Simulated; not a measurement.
Species: the hassium ion Hs7+. Configuration: [Rn] 5f14 6d1.

Method: scalar-relativistic Kohn-Sham, BLYP, spin-polarised, spherical densities, point nucleus; open shells are filled with parallel spins first (spin-orbit coupling, left out, can overturn this in heavy ions); computed with a radial shooting solver on a logarithmic mesh with Libxc functionals.

Energy parts (hartree):
part                        energy
total                  -42616.1385
kinetic                 55467.6221
electron-nucleus      -112448.6094
Hartree                 15001.1912
exchange-correlation     -636.3423

Orbitals (lengths in bohr, moments of r in powers of bohr; r(max) is where P^2 peaks):
orbital,occ.,eigenvalue (hartree),r(max)
1s down,1,-6440.867,0.005744
1s up,1,-6440.867,0.005744
2s up,1,-1290.747,0.03662
2s down,1,-1290.745,0.03662
2p up,3,-989.1211,0.03347
2p down,3,-989.1196,0.03347
3s up,1,-344.4127,0.1055
3s down,1,-344.4121,0.1055
3p up,3,-263.6402,0.1133
3p down,3,-263.6396,0.1133
3d up,5,-211.9621,0.09360
3d down,5,-211.9610,0.09360
4s up,1,-98.47043,0.2340
4s down,1,-98.46914,0.2340
4p up,3,-72.35850,0.2598
4p down,3,-72.35736,0.2598
4d up,5,-52.67425,0.2624
4d down,5,-52.67288,0.2624
4f up,7,-33.83461,0.2219
4f down,7,-33.83331,0.2219
5s up,1,-26.87488,0.4691
5s down,1,-26.87176,0.4691
5p up,3,-18.30320,0.5346
5p down,3,-18.30046,0.5346
5d up,5,-11.27415,0.5902
5d down,5,-11.27134,0.5902
6s up,1,-7.10637,0.9471
6s down,1,-7.09202,0.9462
6p up,3,-4.87773,1.146
6p down,3,-4.85148,1.143
5f up,7,-4.81881,0.6687
5f down,7,-4.81209,0.6685
6d up,1,-3.07979,1.445
6d down,0,-3.04659,1.442

The highest occupied level is 6d up at -83.805 eV. For comparison, the ionisation energy in NIST's Atomic Spectra Database is 91.7 eV (semi-empirical). In exact Kohn-Sham theory the highest level is minus the ionisation energy, but local and semilocal functionals leave it too shallow, through self-interaction and a potential that decays too fast; potentials with the right tail come closer. Summed over all electrons, <r^2> = 35.89 bohr^2, which gives a Langevin (diamagnetic) susceptibility term of -28.4 x 10^-6 cm^3/mol. Spin moment in Bohr magnetons: 1. The density falls to 0.001 e/bohr^3 at r = 2.83 bohr.

Run time: the run behind this took 0.38 s of wall time on one thread (processor not recorded).
